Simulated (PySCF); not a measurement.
Start geometry of `FC[Si@@H]1CCCO1` from GFN2-xTB (Å):
```
atom  x, y, z in Å
F1     3.356   -0.243    0.658
C2     2.363   -0.407   -0.316
Si3    0.800    0.625    0.111
C4    -0.498   -0.186    1.191
C5    -1.607   -0.523    0.141
C6    -1.475    0.518   -0.974
O7    -0.093    0.726   -1.227
H8     2.205   -1.474   -0.366
H9     2.812   -0.077   -1.238
H10    1.211    1.947    0.617
H11   -0.246   -1.080    1.756
H12   -0.912    0.527    1.927
H13   -2.639   -0.493    0.558
H14   -1.431   -1.504   -0.259
H15   -1.931    1.452   -0.674
H16   -1.936    0.189   -1.893
```

Task: What comes out of this run: PySCF 2.14.0, PBE0-D3(BJ)/def2-SVP geometry optimisation, gas phase?

Result: 
```
atom  x, y, z in Å
F1     2.9716   -0.4847    0.6933
C2     2.2527   -0.3759   -0.4848
Si3    0.7650    0.7585   -0.1923
C4    -0.6228   -0.0132    0.8208
C5    -1.5319   -0.5334   -0.3052
C6    -1.4571    0.4636   -1.4645
O7    -0.1147    0.8865   -1.6220
H8     1.9236   -1.3814   -0.8031
H9     2.9130    0.0152   -1.2794
H10    1.2569    2.0795    0.2947
H11   -0.3062   -0.8021    1.5184
H12   -1.1302    0.7667    1.4135
H13   -2.5734   -0.6829    0.0225
H14   -1.1628   -1.5132   -0.6535
H15   -2.1026    1.3399   -1.2609
H16   -1.8034    0.0153   -2.4097
```

The energy falls by 24.6 kJ/mol over 11 energy and gradient evaluations, the largest force component goes from 0.0356 to 1.9e-04 Eh/bohr, and the atoms move by 0.221 Å rms after alignment. The bond that changes most is Si3–O7 (oxygen-bound silicon to silyl ether oxygen), which lengthens by 0.072 Å. Bonds longer at the end by more than 0.005 Å: 9 of 16; shorter: 4. Among the angles that change most is Si3–C4–H11, from 119.6° to 115.0°. Among the dihedrals that turn most is H8–C2–Si3–O7, from -78° to -60°. Rotational constants go from 4771, 1295, 1147 to 4342, 1378, 1216 MHz. The orientation of the end geometry is arbitrary; only internal coordinates are fixed.

The run used 147 basis functions and 67 SCF cycles in all.

No frequency check. One conformer, not necessarily the lowest.

Cost: the PBE0-D3(BJ)/def2-SVP geometry optimisation behind this (16 atoms in its input) took 2.7 min of wall time on one thread of AMD EPYC 7R43, with a peak memory of 0.59 GiB. The host was shared with other jobs.
